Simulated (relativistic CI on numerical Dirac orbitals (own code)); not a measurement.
One change at a time: No¹⁰¹⁺

Base calculation: Dirac-Coulomb-Breit CI, orbitals from a KLI potential per configuration, model QED (radiative potential, 1s self-energy scaled to tabulated hydrogen-like ionisation energies).

CI space: 1s, 2s, 2p, 3s, 3p, 3d, 4s, 4p, 4d, 4f, 5s, 5p, 5d, 5f, 5g, 6s, 6p, 6d. Levels of other configurations are missing.

Variants: (1) QED terms removed; (2) non-relativistic limit. Shifts of the energy above 1s 2S_1/2, in eV, for the lowest level and the first level of each name with at least 55 % of one term (blank where a level changes its place among those of its configuration and J or its character, or is not in the variant):

```csv
Level,Base,Δ(1),Δ(2)
1s 2S_1/2,0,0,0
2p 2P°_1/2,124485,+361,-18343
2s 2S_1/2,124640,+305,-18496
2p 2P°_3/2,132118,+365,-25977
3p 2P°_1/2,150020,+378,-24219
3s 2S_1/2,150066,+361,-24264
3d 2D_3/2,152293,+383,-26492
3p 2P°_3/2,152298,+378,-26497
3d 2D_5/2,152830,+382,-27029
4p 2P°_1/2,158604,+381,-25921
4s 2S_1/2,158622,+374,-25940
4d 2D_3/2,159546,+383,-26864
4p 2P°_3/2,159548,+381,-26866
4f 2F°_5/2,159775,+383,-27092
```

Time and hardware: 3 timed runs behind this took 0.21 to 1.5 s of wall time each, on one thread (processor not recorded).
